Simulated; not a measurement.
The first iterations of a band of CH$_{7}$NSi$_{2}$ (11 atoms, charge 0, multiplicity 1).

The calculation used RKS PBE-D4/def2-SVP.

```
movable images  : 7
climbing image  : yes
spring          : 5.0 eV/Å²
optimiser       : quadratic models (default)
start path      : through a guess of the saddle point
force threshold : 0.03 eV/Å
iteration limit : 60
end points      : relaxed
```

Image 0:

```xyz
11
Properties=species:S:1:pos:R:3
C -1.091 -0.101 -0.510
Si -0.353 -0.301 1.239
N 1.230 0.088 0.570
Si 0.678 0.321 -1.088
H -1.830 0.718 -0.618
H -1.514 -1.028 -0.945
H -0.471 -1.683 1.836
H -0.869 0.675 2.269
H 2.153 0.164 0.999
H 1.273 -0.630 -2.099
H 0.860 1.719 -1.631
```

Image 8:

```xyz
11
Properties=species:S:1:pos:R:3
C -1.251 -0.219 -0.629
Si -0.278 -0.156 0.939
N 1.352 -0.231 0.065
Si 0.350 0.402 -1.682
H -2.117 0.471 -0.675
H -1.583 -1.234 -0.927
H -0.320 -1.283 1.949
H -0.279 1.158 1.660
H 1.762 -1.167 -0.051
H 2.102 0.395 0.388
H 0.327 1.806 -1.016
```

| iteration | highest image above the first end (eV) | largest band force component (eV/Å) |
| --- | --- | --- |
| 1 | 5.365 | 18.912 |
| 2 | 3.645 | 3.895 |
| 3 | 3.385 | 1.474 |
| 4 | 3.329 | 1.028 |
| 5 | 3.106 | 0.597 |
| 6 | 2.953 | 0.891 |
| 7 | 2.839 | 1.483 |
| 8 | 2.937 | 1.390 |
| 9 | 3.080 | 1.441 |
| 10 | 3.298 | 1.393 |
| 11 | 3.342 | 1.987 |
| 12 | 3.312 | 1.118 |
| 13 | 3.305 | 0.282 |
| 14 | 3.298 | 0.117 |
| 15 | 3.297 | 0.098 |
| 16 | 3.296 | 0.100 |

**Question.** Does the band converge within its limit, and where does its top end?

**Answer.** The forces met the threshold. It ended after 50 iterations with the highest image 2.699 eV above the first end. The profile has 2 maxima (images 5, 7) with wells between them (image 6): this band takes more than one step, which may be the mechanism or a detour left from its start path. A vibrational analysis at the climbing image gives one clearly imaginary mode, 1365i cm⁻¹: a first-order saddle point. The orbitals stay closed-shell, which can raise the energy where a bond breaks towards radicals; this wasn't checked here.

Run time: 8.6 min on 2 threads of Arm Neoverse V2 (shared host), peak memory 0.14 GiB.
